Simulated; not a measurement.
C2H9BSi2 can be A, `BC(=C)[SiH2][SiH3]`, or B, `CB1[SiH2]C[SiH2]1`.

Computed with an electronic-structure code on PBE0-D4/def2-TZVP structures; ΔE is electronic, products minus reactants. CCSD(T)/CBS is the MP2 limit (def2-TZVPP, def2-QZVPP) plus CCSD(T) − MP2 in def2-TZVPP, frozen cores. DFT in def2-TZVPP. One conformer a species, not always the lowest.

Question: Which isomer does CCSD(T)/CBS put lower? Give the gap. (Best estimate.)

Answer: the program gave: B, by 43.9 kJ/mol.

Question: Give E(B) − E(A) in kJ/mol with MP2/def2-TZVPP, B2PLYP, CCSD/def2-TZVPP, PBE0-D4, HF/def2-TZVPP, r2SCAN-D4, PBE-D4. (An estimate is asked.)

Answer: Computed: MP2/def2-TZVPP -45.5, B2PLYP -34.1, CCSD/def2-TZVPP -39.1, PBE0-D4 -66.8, HF/def2-TZVPP -2.7, r2SCAN-D4 -59.4, PBE-D4 -63.6. None reverses the order clearly.

Largest T1 diagnostic: 0.013.

From PBE to PBE0 (25 % exact exchange), in def2-TZVPP and without D4, E(B) − E(A) moves by −3.5 kJ/mol. In def2-TZVPP, CCSD(T) changes the Hartree–Fock value by −37.4 kJ/mol (the triples alone add −1.0 kJ/mol) and MP2 changes it by −42.8 kJ/mol.

Wall-clock times of runs on species here (14 atoms): PBE-D4/def2-TZVPP single point (2 runs), 4.2 to 5 s each; CCSD(T)/def2-TZVPP single point (2 runs), 16 to 17 min each. They ran on 4 threads of Arm Neoverse V1. The hosts were shared, so the times are rough. The program was a development build.
